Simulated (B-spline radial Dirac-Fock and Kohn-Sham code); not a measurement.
Characteristic X-ray lines: Hs³⁸⁺

System: hassium as Hs³⁸⁺, [Xe] 4f14 5d2 (predicted ground configuration).

The run's input, task.json:

```json
{"items": [{
  "Z": 108,
  "q": 38,
  "cfg": [[1, 0, 2], [2, 0, 2], [2, 1, 6], [3, 0, 2], [3, 1, 6], [3, 2, 10], [4, 0, 2], [4, 1, 6], [4, 2, 10], [4, 3, 14], [5, 0, 2], [5, 1, 6], [5, 2, 2]],
  "A": 269,
  "rrms": 5.9666,
  "do": ["binding"]
}]}
```

Run with: `python xray_run.py task.json out`

Model: Dirac-Fock energy differences between relaxed states, corrected for Breit and QED terms. Program: a radial atomic solver. A line energy is the difference of two single-hole energies; the list is a selection of electric-dipole transitions between resolved j subshells. The model has no electron correlation.

```
 line  energy (keV)  wavelength (Å)
 Kβ2'       171.308        0.072375
Kβ2''       170.700        0.072633
  Kβ1       166.356        0.074529
  Kβ3       164.244        0.075488
  Kα1       148.042        0.083749
  Kα2       139.324        0.088990
  Lγ4        34.586         0.35848
  Lγ3        33.041         0.37524
  Lγ2        32.433         0.38228
  Lγ1        32.345         0.38331
  Lγ5        31.143         0.39812
  Lβ3        28.090         0.44138
```

Values without a named source are computed, but for edge energies of neutral atoms, which are taken from tables.
